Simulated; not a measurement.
All-electron atom: Th+ in [Rn] 6d1 7s2 (the NIST ground configuration). All-electron calculation, Dirac Kohn-Sham, BLYP, spin-unpolarised, spherical densities, point nucleus; open shells fill j = l - 1/2 first. Program: a radial shooting solver on a logarithmic mesh with Libxc functionals.

X-ray form factor f0, the Fourier transform of the density (f0(0) = 89):

sin(theta)/lambda (1/angstrom)  f0 (electrons)
0.05                                    87.451
0.1                                     83.712
0.15                                    79.297
0.2                                     74.963
0.25                                    70.863
0.3                                     67.017
0.4                                     60.149
0.5                                     54.282
0.6                                     49.181
0.8                                     40.798
1                                       34.411
1.25                                    28.270
1.5                                     23.461
2                                       17.174

Run time: the run behind this took 0.28 s of wall time on one thread (processor not recorded).
